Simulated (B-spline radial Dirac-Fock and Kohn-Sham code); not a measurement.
Level of theory: relaxed Dirac-Fock hole states (ΔSCF) with Breit and QED corrections and a finite nucleus; a radial atomic solver. Free atoms and ions in their tabulated ground configurations, energies from the vacuum level.

**Question.** Order these levels by binding energy, lowest first.
A. Ge⁺ 4s
B. At²⁺ 6s
C. Sb⁺ 4d5/2
D. Pd²⁺ 4d
E. S⁺ 3p
F. Yb²⁺ 5p3/2

**Answer.** E (21.32 eV), A (22.90 eV), D (32.50 eV), B (41.76 eV), F (45.25 eV), C (48.67 eV).

Values without a named source are computed, but for edge energies of neutral atoms, which are taken from tables.
